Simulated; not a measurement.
Consider the cleavage of the Sn–B bond: `C[B](C)[SnH3]` + `O[SiH2][SiH3]` → `[SiH3][SiH2][O][SnH3]` + `CBC`.

Program: an electronic-structure code. Geometries: PBE0-D4/def2-TZVP. ΔE: electronic, gas phase. CBS: MP2 limit from def2 TZ/QZ plus the TZ coupled-cluster correction, frozen cores. Elements past krypton have def2 core potentials. For Sn outer-core shells are correlated without core-valence functions, which leaves a few kJ/mol of doubt a bond. Each species was taken in one conformer, which may not be the lowest.

`C[B](C)[SnH3]`:

```xyz
13

C    -0.228    1.573   -0.639
B     0.076    0.091   -0.269
C     0.755   -0.877   -1.281
Sn   -0.489   -0.663    1.798
H    -1.274    1.562   -0.989
H     0.370    1.955   -1.472
H    -0.204    2.284    0.190
H     0.701   -0.548   -2.323
H     1.823   -0.864   -1.004
H     0.451   -1.923   -1.203
H    -0.117   -2.317    2.050
H     0.303    0.215    3.040
H    -2.167   -0.489    2.102
```

`O[SiH2][SiH3]`:

```xyz
9

O    -1.095    0.049    1.758
Si   -0.904    0.455    0.166
Si    1.170   -0.234   -0.691
H    -1.039   -0.879    1.989
H    -1.984   -0.138   -0.678
H    -1.026    1.933    0.116
H     1.263    0.109   -2.137
H     1.317   -1.711   -0.551
H     2.298    0.416    0.029
```

`[SiH3][SiH2][O][SnH3]`:

Cartesian coordinates in Å:
```
Si -2.529 0.472 0.022
Si -0.372 -0.031 0.784
O 0.649 -0.060 -0.489
Sn 2.570 -0.387 -0.746
H -3.004 -0.553 -0.947
H -2.561 1.802 -0.646
H -3.476 0.503 1.173
H -0.386 -1.345 1.497
H 0.053 0.986 1.795
H 2.791 -0.209 -2.421
H 3.392 0.792 0.170
H 2.873 -1.971 -0.193
```

`CBC`:

Cartesian coordinates in Å:
```
C 1.124 -0.772 0.226
B -0.280 -0.145 0.476
C -0.961 0.856 -0.505
H 0.929 -1.798 -0.127
H 1.719 -0.892 1.134
H 1.720 -0.280 -0.546
H -0.870 -0.449 1.481
H -2.044 0.734 -0.577
H -0.523 0.893 -1.505
H -0.813 1.852 -0.056
```

```tsv
species	CCSD/def2-TZVPP energy (Eh)
`C[B](C)[SnH3]`	-319.86745
`O[SiH2][SiH3]`	-656.85713
`[SiH3][SiH2][O][SnH3]`	-871.70169
`CBC`	-105.03932
```

Q: Work out ΔE.

A: ΔE = (-871.70169) + (-105.03932) − (-319.86745) − (-656.85713) = -0.01643 Eh = -10.3 kcal/mol. CCSD(T)/CBS gives -10.1 kcal/mol.

Largest T1 diagnostic among the species: 0.014.

In def2-TZVPP, CCSD(T) changes the Hartree–Fock value by +6.2 kcal/mol (the triples alone add +0.5 kcal/mol) and MP2 changes it by +6.2 kcal/mol. From PBE to PBE0 (25 % exact exchange), in def2-TZVPP and without D4, ΔE moves by −0.8 kcal/mol.

Wall-clock times of runs on species here (9 to 13 atoms): PBE0-D4/def2-TZVPP single point (4 runs), 2.6 to 4.2 s each on 2 to 4 threads; PBE0-D4/def2-TZVP relaxation (4 runs), 21 to 46 s each on 2 to 4 threads; PBE0-D4/def2-TZVP vibrational analysis (2 runs), 80 to 88 s each on 2 threads; CCSD(T)/def2-TZVPP single point (4 runs), 2.4 s to 5.3 min each on 2 to 4 threads, plus one NVIDIA H100 GPU for one of the runs. They ran on various AMD EPYC and Arm Neoverse processors (where recorded). Some hosts and some GPUs were shared with other jobs. The program was a development build.
